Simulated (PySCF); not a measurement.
Rh(C5H4Me)(CO)2, C8H7O2Rh (singlet state).
Bonds: Rh1–C2, Rh1–C4, Rh1–C5, Rh1–C6, Rh1–C7, Rh1–C15, Rh1–C17, C2–C3, C2–C4, C2–C7, C4–C5, C5–C6, C6–C7, C15–O16, C17–O18. Hydrogens: H8, H9, H10 on C3; H11 on C4; H12 on C5; H13 on C6; H14 on C7.

Computed, not measured: PBE0-D3(BJ)/def2-SVP geometry optimisation, gas phase, def2 core potentials past Kr (PySCF).

(1) List the bond lengths, angles and torsions at this level.

## Answers

(1) 
| bond | length (pm) |
| --- | --- |
| Rh1–C2 | 229.6 |
| Rh1–C4 | 224.9 |
| Rh1–C5 | 228.8 |
| Rh1–C6 | 230.0 |
| Rh1–C7 | 222.1 |
| Rh1–C15, Rh1–C17 | 184.8 |
| C2–C3 | 149.2 |
| C2–C4 | 142.0 |
| C2–C7 | 143.3 |
| C3–H8, C3–H9, C3–H10 | 110.0 |
| C4–C5, C6–C7 | 144.3 |
| C4–H11, C7–H14 | 109.0 |
| C5–C6 | 140.4 |
| C5–H12, C6–H13 | 108.8 |
| C15–O16, C17–O18 | 114.7 |

Bonds in one row agree within 1 pm and their mean is given. A selection of angles:
| angle | degrees |
| --- | --- |
| C2–Rh1–C4 | 36.4 |
| C2–Rh1–C5 | 61.3 |
| C2–Rh1–C7 | 36.9 |
| C2–Rh1–C15 | 122.5 |
| C2–Rh1–C17 | 130.6 |
| C4–Rh1–C5 | 37.2 |
| C4–Rh1–C6 | 60.9 |
| C4–Rh1–C7 | 61.2 |
| C4–Rh1–C15 | 158.8 |
| C4–Rh1–C17 | 105.1 |
| C5–Rh1–C6 | 35.7 |
| C5–Rh1–C15 | 149.2 |
| C5–Rh1–C17 | 109.8 |
| C6–Rh1–C15 | 115.5 |
| C6–Rh1–C17 | 140.0 |
| C7–Rh1–C15 | 102.6 |
| C7–Rh1–C17 | 166.1 |
| C15–Rh1–C17 | 90.2 |
| Rh1–C2–C3 | 126.3 |
| Rh1–C2–C4 | 70.0 |
| C3–C2–C4 | 127.3 |
| C4–C2–C7 | 105.8 |
| Rh1–C4–C2 | 73.6 |
| Rh1–C4–C5 | 72.9 |
| C2–C4–C5 | 109.2 |
| Rh1–C5–C4 | 70.0 |
| Rh1–C5–C6 | 72.7 |
| C4–C5–C6 | 107.9 |
| Rh1–C6–C5 | 71.7 |
| Rh1–C6–C7 | 68.5 |
| Rh1–C15–O16 | 179.2 |

Dihedral angles: C4–Rh1–C2–C3 -122° (anticlinal); C2–Rh1–C5–C4 37° (synclinal); C2–Rh1–C6–C5 80° (synclinal). The mirror-image conformer, all signs reversed, is as good.

The 7 C–Rh bonds span 1.846 Å (Rh1–C15) to 2.300 Å (Rh1–C6), a spread of 0.454 Å. Rh1 (rhodium bonded to 7 C) has angles from 35.7° to 166.1°. The 6 C–C bonds span 1.404 Å (C5–C6) to 1.492 Å (C2–C3), a spread of 0.088 Å.

Point group: C1 (no symmetry element, even within 0.4 Å). Not checked by PBE0-D3(BJ)/def2-SVP frequencies.

Time and hardware: the PBE0-D3(BJ)/def2-SVP geometry optimisation behind this (18 atoms in its input) took 6.6 min (wall time) on one thread of Arm Neoverse V1, with a peak memory of 1.2 GiB. The host was shared with other jobs.
